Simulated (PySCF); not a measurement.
All of these have the formula C3H11NOSi2. Computed, not measured: TDDFT CAM-B3LYP/def2-SVPD, vertical, gas phase, core orbitals frozen in the response (PySCF). Geometries: GFN2-xTB; one conformer of each isolated species. Triplets are in the Tamm–Dancoff approximation. 'Strongest' means the level of largest summed f among the lowest 8 singlets; it needn't be the same kind of state in each.

Question: Rank by computed lowest triplet energy, lowest first.
A. `CC(=O)[Si@](C)(N)[SiH3]`
B. `[SiH3]O[SiH2]NC1CC1`
C. `O[Si@@H]1C[SiH2]CCN1`
D. `C=CCN[SiH2]O[SiH3]`

Answer: A (2.89 eV), D (4.51 eV), B (5.73 eV), C (6.00 eV).

```
                 SMILES  T1 (eV)  f (strongest)  S1 (eV)  LUMO (eV)  HOMO (eV)  strongest (eV)    S1 mainly
CC(=O)[Si@](C)(N)[SiH3]     2.89           0.07     3.52      -0.05      -8.03            6.92    H→L (78%)
     C=CCN[SiH2]O[SiH3]     4.51           0.29     6.20       0.91      -8.30            7.64    H→L (72%)
    [SiH3]O[SiH2]NC1CC1     5.73           0.03     5.94       1.03      -7.76            6.08  H→L+1 (75%)
   O[Si@@H]1C[SiH2]CCN1     6.00           0.03     6.22       1.00      -8.25            7.56  H→L+1 (55%)
```

H and L stand for HOMO and LUMO.

- `CC(=O)[Si@](C)(N)[SiH3]`: Löwdin shares by element: HOMO oxygen 37%, carbon 15% or more, silicon 13% or more, nitrogen 10% (atoms not listed hold the other 25%); LUMO carbon 32% or more, oxygen 26%, silicon 21% (atoms not listed hold the other 21%).
- `C=CCN[SiH2]O[SiH3]`: Löwdin shares by element: HOMO nitrogen 51%, carbon 16% or more, silicon 10% or more (atoms not listed hold the other 23%); LUMO silicon 43%, oxygen 8%, hydrogen 6% or more (atoms not listed hold the other 42%).
- `[SiH3]O[SiH2]NC1CC1`: Löwdin shares by element: HOMO nitrogen 45%, carbon 34% (atoms not listed hold the other 21%); LUMO silicon 45%, oxygen 10%, hydrogen 8% or more (atoms not listed hold the other 37%).
- `O[Si@@H]1C[SiH2]CCN1`: Löwdin shares by element: HOMO nitrogen 54%, carbon 10% or more, silicon 10% or more, hydrogen 6% or more (atoms not listed hold the other 21%); LUMO oxygen 27%, silicon 26% or more, hydrogen 21% or more (atoms not listed hold the other 25%).

Without π bonds the low states are Rydberg-like; a valence basis with one diffuse set may place them up to an eV too high.

Time and hardware: 4 timed runs behind this (TDDFT CAM-B3LYP/def2-SVPD; inputs of 18 atoms) took 71 s to 2 min of wall time each, on one thread of Arm Neoverse N1 or Arm Neoverse V1. The hosts were shared with other jobs, which can slow a run.
